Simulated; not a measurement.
Values are calculated unless marked as measured or tabulated.
Question: U I, 92 electrons, occupied as [Rn] 5f3 6d2 7p1 (not the ground configuration). Level of theory: Dirac Kohn-Sham, PBEsol, spin-unpolarised, spherical densities, finite nucleus; open shells fill j = l - 1/2 first; Fermi nuclear charge, rms radius 5.8571 fm (a radial shooting solver on a logarithmic mesh with Libxc functionals). Some entries of the table are withheld. Estimate them.

| orbital | occ. | eigenvalue (eV) | <r^2> (bohr^2) |
|---|---|---|---|
| 1s1/2 | 2 | -115608.1 | 0.0002623 |
| 2s1/2 | 2 | -21593.15 | 0.003862 |
| 2p1/2 | 2 | -20846.15 | 0.002658 |
| 2p3/2 | 4 | -17021.44 | 0.003822 |
| 3s1/2 | 2 | -5450.235 | 0.02498 |
| 3p1/2 | 2 | -5105.159 | 0.02242 |
| 3p3/2 | 4 | -4224.072 | 0.02854 |
| 3d3/2 | 4 | (1) | 0.02142 |
| 3d5/2 | 6 | (2) | 0.02304 |
| 4s1/2 | 2 | -1387.660 | 0.1159 |
| 4p1/2 | 2 | (3) | 0.1155 |
| 4p3/2 | 4 | (4) | 0.1431 |
| 4d3/2 | 4 | -749.7566 | 0.1426 |
| 4d5/2 | 6 | -707.4717 | 0.1514 |
| 4f5/2 | 6 | -376.6796 | 0.1453 |
| 4f7/2 | 8 | -365.6645 | 0.1497 |
| 5s1/2 | 2 | -307.7704 | 0.4991 |
| 5p1/2 | 2 | -246.8634 | 0.5423 |
| 5p3/2 | 4 | -192.4344 | 0.6728 |
| 5d3/2 | 4 | -102.8164 | 0.8567 |
| 5d5/2 | 6 | -94.7478 | 0.9136 |
| 6s1/2 | 2 | (5) | 2.442 |
| 6p1/2 | 2 | (6) | 3.087 |
| 6p3/2 | 4 | (7) | 4.078 |
| 5f5/2 | 3 | (8) | 2.873 |
| 6d3/2 | 2 | -2.7503 | 12.53 |
| 5f7/2 | 0 | (9) | 3.167 |
| 6d5/2 | 0 | -2.2801 | 14.58 |
| 7p1/2 | 1 | (10) | 34.49 |
| 7p3/2 | 0 | (11) | 46.69 |

Answer: 
(1) 3d3/2 eigenvalue (eV): -3668.324
(2) 3d5/2 eigenvalue (eV): -3489.430
(3) 4p1/2 eigenvalue (eV): -1231.216
(4) 4p3/2 eigenvalue (eV): -1001.429
(5) 6s1/2 eigenvalue (eV): -47.2444
(6) 6p1/2 eigenvalue (eV): -29.7120
(7) 6p3/2 eigenvalue (eV): -20.9202
(8) 5f5/2 eigenvalue (eV): -3.4334
(9) 5f7/2 eigenvalue (eV): -2.6189
(10) 7p1/2 eigenvalue (eV): -1.8481
(11) 7p3/2 eigenvalue (eV): -1.3062

The run behind this took 0.28 s (wall time) on one thread (processor not recorded).
